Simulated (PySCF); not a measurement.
Cartesian coordinates in Å; atom numbers follow the order of the lines, from 1:
```xyz
18

C    -1.679   -1.600   -0.410
O    -0.942   -0.488    0.005
C    -1.114   -0.165    1.360
Ge   -0.002    1.436    1.723
Ge    1.273    1.737   -0.311
Si    1.914   -0.426   -1.076
H    -1.459   -1.771   -1.473
H    -1.404   -2.509    0.161
H    -2.767   -1.434   -0.292
H    -2.178    0.048    1.586
H    -0.802   -1.001    2.016
H     0.913    1.168    2.936
H    -0.902    2.641    2.065
H     2.507    2.625   -0.038
H     0.407    2.452   -1.366
H     1.965   -1.382    0.073
H     0.963   -0.934   -2.108
H     3.280   -0.387   -1.691
```

Geometry: PBE0-D3(BJ)/def2-SVP; GIAO shifts from PySCF 2.14, gas phase, non-relativistic, averaged over equivalent atoms.

At CAM-B3LYP/pcSseg-1 (217 basis functions, 68 s wall time on 1 thread of an Arm Neoverse V1, shared host):
| atoms | δ (ppm) |
| --- | --- |
| C1 | 62.4 |
| C3 | 59.4 |
| O2 | 17.1 |
| Ge4 | -199.7 |
| Ge5 | -361.2 |
| Si6 | -94.6 |
| H12/H13 | 4.12 |
| H16/H17/H18 | 3.51 |
| H14/H15 | 3.32 |
| H10/H11 | 3.23 |
| H7/H8/H9 | 3.20 |

Chemical shifts δ = σref − σ; TMS for $^{13}$C (182.45 ppm), $^{29}$Si (343.41 ppm), $^{1}$H (31.33 ppm); $^{17}$O (338.55 ppm) against H2O; $^{73}$Ge (1314.39 ppm) vs GeMe4, all at this level.

Question: Predict the values at PBE0/pcSseg-1 on the same geometry.

Answer: 
```csv
atoms,δ at PBE0/pcSseg-1,change
C1,62.0,-0.4
C3,59.0,-0.4
O2,17.6,+0.5
Ge4,-199.7,+0.0
Ge5,-366.2,-5.0
Si6,-94.8,-0.2
H12/H13,4.19,+0.07
H16/H17/H18,3.61,+0.10
H14/H15,3.38,+0.06
H10/H11,3.26,+0.03
H7/H8/H9,3.17,-0.03
```

δ = σ(ref) − σ, references computed at the same level: $^{13}$C (σ = 184.41 ppm), $^{29}$Si (σ = 351.99 ppm), $^{1}$H (σ = 31.27 ppm) against TMS; H2O for $^{17}$O (σ = 334.56 ppm); GeMe4 for $^{73}$Ge (σ = 1330.28 ppm).

The largest change is at Ge5 (germanium bonded to Ge, Si, 2 H). Cost: 217 basis functions, 51 s wall time on 1 thread of an Arm Neoverse V1, shared host.

Relativistic effects, spin–orbit coupling among them, are left out; they matter for Ge and for the light atoms bonded to it. Experimental scales use liquid or dissolved standards, which lie at an offset from isolated H2O (liquid H2O: subtract about 36 ppm).
